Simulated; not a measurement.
Species: BHSF, charge 0, doublet. BHSF (SMILES [B](F)S, doublet).
B3LYP-D3(BJ)/def2-TZVP minimum from the program:
```
B
F 1 1.3109
S 1 1.7999 2 122.27
H 3 1.3423 1 95.10 2 180.00
```
Charge 0, spin multiplicity 2.

Atomisation energy term by term, kcal/mol (programs: the program). Open shells are spin-unrestricted; no spin-orbit coupling. Cores are frozen in correlated methods. Rows without X2C or -DK are non-relativistic. CBS(X,Y): correlation extrapolated as X^-3, Hartree-Fock from the larger set (Q,5: extrapolated as (X+1)exp(-9√X)). A bracket is a step between two methods taken in the basis named. 'core' is core correlation in cc-pwCVTZ (1s frozen past Ne), 'X2C' scalar relativity in cc-pVTZ-DK, both at CCSD(T). Where a partner has so few electrons that a lower coupled-cluster level is exact, that level stands in.

| term | basis | kcal/mol |
|---|---|---|
| Hartree-Fock | CBS(cc-pV(Q+d)Z,cc-pV(5+d)Z) | 240.64 |
| CCSD correlation | CBS(cc-pV(Q+d)Z,cc-pV(5+d)Z) | 74.27 |
| (T) | CBS(cc-pV(Q+d)Z,cc-pV(5+d)Z) | 7.51 |
| CCSDT(Q) - CCSD(T) | cc-pV(D+d)Z | 0.59 |
| core correlation | cc-pwCVTZ | 1.47 |
| scalar relativity | X2C, cc-pVTZ-DK | -0.61 |
| minus zero-point energy | B3LYP-D3(BJ)/def2-TZVP, harmonic | -9.09 |
| sum: D0 |  | 314.8 |
